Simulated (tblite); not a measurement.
Species: CH13NOSi5.
SMILES with atom numbers: `[CH3:1][SiH2:2][Si@H:3]1[O:4][SiH2:5][SiH2:6][N:7]1[SiH3:8]` (hydrogens: H9, H10, H11 on C1; H12, H13 on Si2; H14 on Si3; H15, H16 on Si5; H17, H18 on Si6; H19, H20, H21 on Si8)

The geometry is computed with GFN2-xTB (gas phase).

(1) What internal coordinates does the optimisation give?

Results:

(1) 
```csv
bond,length (Å),order
C1–Si2,1.902,single
Si2–Si3,2.294,single
Si3–O4,1.635,single
O4–Si5,1.638,single
Si5–Si6,2.294,single
Si6–N7,1.754,single
N7–Si8,1.735,single
Si3–N7,1.756,single
"C1–H9, C1–H10, C1–H11",1.086,single
Si2–H12,1.480,single
Si2–H13,1.476,single
Si3–H14,1.471,single
Si5–H15,1.466,single
Si5–H16,1.466,single
Si6–H17,1.471,single
Si6–H18,1.473,single
"Si8–H19, Si8–H20, Si8–H21",1.465,single
```

Bonds in one row agree within 0.01 Å and their mean is given. Orders are formal, as drawn. A selection of angles:
```csv
angle,degrees
Si2–C1–H9,111.3
H9–C1–H10,107.6
C1–Si2–Si3,109.9
C1–Si2–H12,106.9
C1–Si2–H13,106.6
Si3–Si2–H12,115.3
Si3–Si2–H13,113.4
H12–Si2–H13,104.2
Si2–Si3–O4,106.7
Si2–Si3–N7,113.3
Si2–Si3–H14,121.4
O4–Si3–N7,103.5
O4–Si3–H14,103.8
N7–Si3–H14,106.3
Si3–O4–Si5,126.1
O4–Si5–Si6,96.2
O4–Si5–H15,104.8
O4–Si5–H16,103.8
Si6–Si5–H15,119.5
Si6–Si5–H16,119.4
H15–Si5–H16,109.4
Si5–Si6–N7,96.2
Si5–Si6–H17,118.8
Si5–Si6–H18,118.3
N7–Si6–H17,107.5
N7–Si6–H18,106.9
H17–Si6–H18,107.4
Si6–N7–Si8,120.9
Si3–N7–Si6,118.0
Si3–N7–Si8,121.1
N7–Si8–H19,106.6
N7–Si8–H20,109.5
H19–Si8–H20,110.7
H19–Si8–H21,110.3
```

Dihedral angles: C1–Si2–Si3–O4 156° (antiperiplanar); Si2–Si3–O4–Si5 120° (anticlinal); Si3–O4–Si5–Si6 -1° (synperiplanar); O4–Si5–Si6–N7 2° (synperiplanar); Si5–Si6–N7–Si8 180° (antiperiplanar); Si2–Si3–N7–Si6 -114° (anticlinal).

The 3 N–Si bonds span 1.735 Å (N7–Si8, drawn single) to 1.756 Å (Si3–N7, drawn single), a spread of 0.021 Å. N7 (nitrogen bridging silicon atoms) is planar (angles 121.1°, 120.9° and 118.0°, sum 360.0°, 0.01 Å off the plane of its three neighbours). The 5-membered ring Si3–O4–Si5–Si6–N7 has internal angles of 96.2° to 126.1° (sum 540°, against 540° for a flat polygon); it is planar, 0.01 Å rms from its mean plane, widest ring torsion 2°. Si3 (oxygen-bound silicon) is distorted tetrahedral (angles from 103.5° to 121.4°). Si6 (SiH2 silicon) has angles from 96.2° to 118.8°. Si8 (SiH3 silicon) is tetrahedral (angles from 106.6° to 110.7°). Si2 (SiH2 silicon) is distorted tetrahedral (angles from 104.2° to 115.3°).

Point group: C1 (no symmetry element, even within 0.4 Å). GFN2-xTB frequencies show an imaginary mode (22i cm⁻¹), so the point is no minimum at that level. 3 starts were optimised and ended at 0.00, 0.34 and 0.37 kcal/mol (GFN2-xTB); the lowest of these is shown.

Wall times with 21 atoms in the input: GFN2-xTB harmonic vibrations run, 1.6 s; GFN2-xTB geometry optimisation, 2.3 s. They ran on one thread of Arm Neoverse V1. Each time covers all that its run computed. The hosts were shared with other jobs, which can slow a run.
